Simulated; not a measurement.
`B[CH2][Al]([CH3])[CH3]` + `N=C=O` → `[CH3][Al]([CH3])[N]=C=O` + `BC`  (ligand exchange at the Al–C bond)

Gas-phase electronic energies from the program, PBE0-D4/def2-TZVP geometries. CCSD(T)/CBS is the MP2 limit (def2-TZVPP, def2-QZVPP) plus CCSD(T) − MP2 in def2-TZVPP, frozen cores. This one scheme is used for every species. Functionals use def2-TZVPP. Each species was taken in one conformer, which may not be the lowest.

`B[CH2][Al]([CH3])[CH3]`:

```xyz
15

B     1.254    1.027    1.635
C    -0.125    1.290    1.102
Al   -0.275   -0.150   -0.282
C     0.032    0.348   -2.142
C    -0.814   -1.942    0.263
H     1.434    0.223    2.510
H     2.218    1.533    1.125
H    -0.285    2.196    0.511
H    -0.974    1.043    1.748
H    -0.824    0.910   -2.533
H     0.904    1.001   -2.243
H     0.174   -0.517   -2.795
H    -1.199   -1.979    1.285
H     0.050   -2.616    0.220
H    -1.570   -2.366   -0.405
```

`N=C=O`:

Cartesian coordinates in Å:
```
N -0.460 0.457 -0.407
C 0.402 -0.037 0.281
O 1.284 -0.381 0.952
H -1.226 -0.039 -0.825
```

`[CH3][Al]([CH3])[N]=C=O`:

```xyz
12

C    -1.050   -0.618    1.563
Al   -0.066   -0.055   -0.013
C    -0.424   -0.539   -1.859
N     1.320    1.033    0.265
C     2.249    1.760    0.451
O     3.157    2.472    0.633
H    -1.504    0.245    2.063
H    -0.382   -1.081    2.295
H    -1.848   -1.329    1.336
H     0.439   -1.047   -2.301
H    -1.291   -1.196   -1.967
H    -0.600    0.354   -2.467
```

`BC`:

Z-matrix (Å, degrees):
```
C
B 1 1.548
H 1 1.091 2 115.2
H 1 1.105 2 103.3 3 -114.8
H 1 1.091 2 115.2 3 130.4
H 2 1.199 1 120.9 3 -157.0
H 2 1.199 1 120.9 3 26.7
```

| level | ΔE (kJ/mol) |
| --- | --- |
| r2SCAN-D4 | -112.6 |
| MP2/def2-QZVPP | -118.7 |

Question: What does CCSD(T)/CBS give? (Best estimate.)

Answer: The calculation gave: -116.4 kJ/mol. The listed levels differ from it by 3.8, -2.3 kJ/mol.

Largest T1 diagnostic among the species: 0.018.

In def2-TZVPP, CCSD(T) changes the Hartree–Fock value by +37.6 kJ/mol (the triples alone add +6.4 kJ/mol) and MP2 changes it by +35.5 kJ/mol. From PBE to PBE0 (25 % exact exchange), in def2-TZVPP and without D4, ΔE moves by −9.6 kJ/mol. The D4 term adds +4.3 kJ/mol with B3LYP and +2.5 kJ/mol with PBE0; it sums over pairs of atoms, weighted by their polarisabilities, and B3LYP, whose exchange is more repulsive, gets the larger term.

B3LYP here is the variant with VWN-RPA as its local correlation; programs differ in this.

CCSD(T)/CBS has its own doubt, a few kJ/mol and more with outer-core shells, so smaller differences from it don't rank the levels.

Wall-clock times of runs on species here (4 to 15 atoms): PBE0-D4/def2-TZVPP single point (4 runs), 1.1 to 4.1 s each on 2 to 4 threads; r2SCAN-D4/def2-TZVPP single point (4 runs), 1.9 to 7 s each on 2 to 4 threads; PBE0-D4/def2-TZVP relaxation (4 runs), 12 s to 1.9 min each on 2 to 4 threads; MP2/def2-QZVPP single point (2 runs), 22 to 34 s each on 4 threads; PBE0-D4/def2-TZVP vibrational analysis (3 runs), 16 s to 2.7 min each on 2 to 4 threads; CCSD(T)/def2-TZVPP single point (4 runs), 3.2 s to 16 min each on 2 to 4 threads. The processor was Arm Neoverse V1 (where recorded). Some hosts were shared, and the program was a development build.
